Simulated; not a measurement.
## Abstraction of H: C2H8GaN + C2H5O2Si → C2H7GaN + C2H6O2Si

Species: C2H8GaN `C[N](C)[GaH2]`, singlet; C2H5O2Si `CC(=O)O[SiH2]`, doublet; C2H7GaN `C[N](C)[GaH]`, doublet; C2H6O2Si `CC(=O)O[SiH3]`, singlet. A radical takes H: the energy is the difference in strength between the Ga–H bond broken and the Si–H bond made.

Shapes, held fixed at every level: PBE0-D4/def2-TZVP. Flexible molecules stand in one conformer, not always the lowest. Programs: an electronic-structure code. Electronic energies: no zero-point or thermal term.

```json
{"level": "MP2/def2-TZVPP", "kind": "perturbation theory", "ΔE (kJ/mol)": "-47.1", "less CCSD(T)/def2-TZVPP": "-0.6"}
{"level": "HF/def2-TZVPP", "kind": "Hartree–Fock", "ΔE (kJ/mol)": "-53.8", "less CCSD(T)/def2-TZVPP": "-7.3"}
{"level": "r2SCAN-D4/def2-TZVPP", "kind": "meta-GGA", "ΔE (kJ/mol)": "-42.9", "less CCSD(T)/def2-TZVPP": "+3.6"}
{"level": "B3LYP-D4/def2-TZVPP", "kind": "global hybrid", "ΔE (kJ/mol)": "-46.7", "less CCSD(T)/def2-TZVPP": "-0.2"}
{"level": "wB97M-V/def2-TZVPP", "kind": "range-separated hybrid", "ΔE (kJ/mol)": "-52.9", "less CCSD(T)/def2-TZVPP": "-6.4"}
{"level": "CCSD/def2-TZVPP", "kind": "coupled cluster or CI", "ΔE (kJ/mol)": "-47.0", "less CCSD(T)/def2-TZVPP": "-0.5"}
{"level": "CCSD(T)/def2-TZVPP", "kind": "coupled cluster or CI", "ΔE (kJ/mol)": "-46.5", "less CCSD(T)/def2-TZVPP": "0.0"}
```

The highest level, CCSD(T)/def2-TZVPP, gives ΔE = -46.5 kJ/mol; the levels span -53.8 to -42.9. The column of differences is taken from that level and isn't an error. No measured value is set beside it here. Open shells run unrestricted. Relativity is left out for Ga. Outer-core shells of Ga are correlated in most correlated rows, in sets that cover them unevenly.

Cost: 19 timed runs behind this (inputs of 10 to 12 atoms) took 4.1 s to 21 min of wall time each (median 16 s), on 2 to 4 threads of various AMD EPYC and Arm Neoverse processors (where recorded), plus one NVIDIA H100 GPU for one of the runs. Some hosts and some GPUs were shared, so the times are rough. The program was a development build.
